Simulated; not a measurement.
Ionisation ladder of francium, from Fr to Fr4+. Each ion is in the ground configuration listed by NIST, and IE = E(next ion) - E(this ion). Method: scalar-relativistic Kohn-Sham, PBE, spin-polarised, spherical densities, finite nucleus; open shells are filled with parallel spins first (spin-orbit coupling, left out, can overturn this in heavy ions); Fermi nuclear charge, rms radius 5.6951 fm; computed with a radial shooting solver on a logarithmic mesh with Libxc functionals.

| species | configuration | E (hartree) | IE, Delta-SCF (eV) | IE, NIST (eV) | kind | error (eV) |
|---|---|---|---|---|---|---|
| Fr | [Rn] 7s1 | -24248.4050 | 4.150 | 4.073 | exp. | +0.077 |
| Fr+ | [Rn] | -24248.2525 | 21.868 | 22 | semi-emp. | -0.532 |
| Fr2+ | [Hg] 6p5 | -24247.4488 | 31.117 | 34 | semi-emp. | -2.383 |
| Fr3+ | [Hg] 6p4 | -24246.3053 | 40.764 | 39 | theory | +1.664 |
| Fr4+ | [Hg] 6p3 | -24244.8072 | 53.814 | 50 | theory | +3.814 |

Reference values: NIST Atomic Spectra Database (exp. = measured, semi-emp. = semi-empirical, theory = theoretical value adopted there). Errors are taken from the NIST values before rounding. The ionisation energy per charge of the ion left behind rises most, in proportion, at Fr+ ([Rn]), from 4.150 to 10.934 eV. Against the entries that are not theoretical the mean signed error is -2.5 % and the largest -7.1 %. Open shells are spherical and high-spin; term and fine-structure splittings are not resolved. Spin-orbit splitting is averaged out at the scalar-relativistic level.

Time and hardware: 6 timed runs behind this took 0.27 to 2.9 s of wall time each (median 0.28 s), on one thread (processor not recorded).
